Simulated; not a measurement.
Program: an electronic-structure code.

Input:

```yaml
crystal:
  lattice:
    - [7.53, 0.0, 0.0]
    - [-3.765, 6.521171, 0.0]
    - [0.0, 0.0, 13.0]
  atoms:
    - { symbol: B, position: [-0.00361919, 0.00266352, 0.05674913] }
    - { symbol: "N", position: [0.2187146, 0.11383746, 0.057155] }
    - { symbol: B, position: [-0.00365852, 0.33592344, 0.05704054] }
    - { symbol: "N", position: [0.21871753, 0.44718129, 0.0573997] }
    - { symbol: B, position: [-0.00349184, 0.66944125, 0.05689578] }
    - { symbol: "N", position: [0.21870922, 0.78050586, 0.0567864] }
    - { symbol: B, position: [0.32982517, 0.0026604, 0.05711785] }
    - { symbol: "N", position: [0.55206242, 0.11385468, 0.05716895] }
    - { symbol: B, position: [0.32933282, 0.33576836, 0.05792023] }
    - { symbol: "N", position: [0.55206293, 0.44723816, 0.06028474] }
    - { symbol: B, position: [0.32984044, 0.66953139, 0.0569334] }
    - { symbol: "N", position: [0.55205701, 0.78054247, 0.05661826] }
    - { symbol: B, position: [0.66323319, 0.00276104, 0.05684246] }
    - { symbol: "N", position: [0.88539198, 0.11385006, 0.05672629] }
    - { symbol: B, position: [0.66345975, 0.33581337, 0.05798845] }
    - { symbol: "N", position: [0.88538814, 0.4471712, 0.05700863] }
    - { symbol: B, position: [0.66353686, 0.67003206, 0.057538] }
    - { symbol: "N", position: [0.88541635, 0.78054496, 0.05633401] }
    - { symbol: O, position: [0.61592445, 0.53052478, 0.32168243] }
    - { symbol: H, position: [0.51339894, 0.55775124, 0.35087888] }
    - { symbol: H, position: [0.56706644, 0.48312851, 0.25231586] }
basis:
  ecutwfc: 420.0
kpoints:
  mp_grid: { grid: [2, 2, 1] }
hamiltonian:
  xc: pbe
scf:
  occupations: { method: gaussian, width: 0.02 }
  lower_state_search: "off"
  max_iter: 63
neb:
  images: 5
  f_tol: 0.03
  initial_path: idpp
  max_iterations: 8
  final_atoms:
    - { symbol: B, position: [-0.00361919, 0.00266352, 0.05674913] }
    - { symbol: "N", position: [0.2187146, 0.11383746, 0.057155] }
    - { symbol: B, position: [-0.00365852, 0.33592344, 0.05704054] }
    - { symbol: "N", position: [0.21871753, 0.44718129, 0.0573997] }
    - { symbol: B, position: [-0.00349184, 0.66944125, 0.05689578] }
    - { symbol: "N", position: [0.21870922, 0.78050586, 0.0567864] }
    - { symbol: B, position: [0.32982517, 0.0026604, 0.05711785] }
    - { symbol: "N", position: [0.55206242, 0.11385468, 0.05716895] }
    - { symbol: B, position: [0.32933282, 0.33576836, 0.05792023] }
    - { symbol: "N", position: [0.55206293, 0.44723816, 0.06028474] }
    - { symbol: B, position: [0.32984044, 0.66953139, 0.0569334] }
    - { symbol: "N", position: [0.55205701, 0.78054247, 0.05661826] }
    - { symbol: B, position: [0.66323319, 0.00276104, 0.05684246] }
    - { symbol: "N", position: [0.88539198, 0.11385006, 0.05672629] }
    - { symbol: B, position: [0.66345975, 0.33581337, 0.05798845] }
    - { symbol: "N", position: [0.88538814, 0.4471712, 0.05700863] }
    - { symbol: B, position: [0.66353686, 0.67003206, 0.057538] }
    - { symbol: "N", position: [0.88541635, 0.78054496, 0.05633401] }
    - { symbol: O, position: [0.61592445, 0.53052478, 0.32168243] }
    - { symbol: H, position: [0.51339894, 0.55775124, 0.35087888] }
    - { symbol: H, position: [0.56706644, 0.48312851, 0.25231586] }
  order_check: true
```

Run as:

```bash
$ dft run input.yaml --threads 1 --pin off --max-ram 3072MiB --backend cpu --events-out ev --progress --plain --runs-dir out
```

Question: What does the program answer?

Answer: The input was rejected before any iteration.

```
Error: invalid value for `neb.final_atoms`: is identical to crystal.atoms — the two endpoints must differ for a path to exist
```

Timing: the PBE path search behind this (21 atoms in its input) lasted 0.03 s of wall time on one thread of Intel Xeon Platinum 8259CL (Skylake/Cascade Lake). The host was shared, and the program was a development build.
